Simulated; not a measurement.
The numbers below are computed, except where a source is named.
Pu+, configuration [Hg] 5f6 6p5 7s1 7p1 (not the ground configuration). Level of theory: Dirac Kohn-Sham, AM05, spin-unpolarised, spherical densities, point nucleus; open shells are shared between the two j in proportion to 2j + 1 (a radial shooting solver on a logarithmic mesh with Libxc functionals).

X-ray form factor f0, the Fourier transform of the density (f0(0) = 93):

sin(theta)/lambda (1/angstrom)  f0 (electrons)
0.05                                    91.458
0.1                                     87.866
0.15                                    83.611
0.2                                     79.182
0.25                                    74.745
0.3                                     70.470
0.4                                     62.856
0.5                                     56.561
0.6                                     51.292
0.8                                     42.869
1                                       36.458
1.25                                    30.242
1.5                                     25.272
2                                       18.339

Timing: the run behind this took 0.34 s (wall time) on one thread of Arm Neoverse N1. The host was shared with other jobs, which can slow a run.
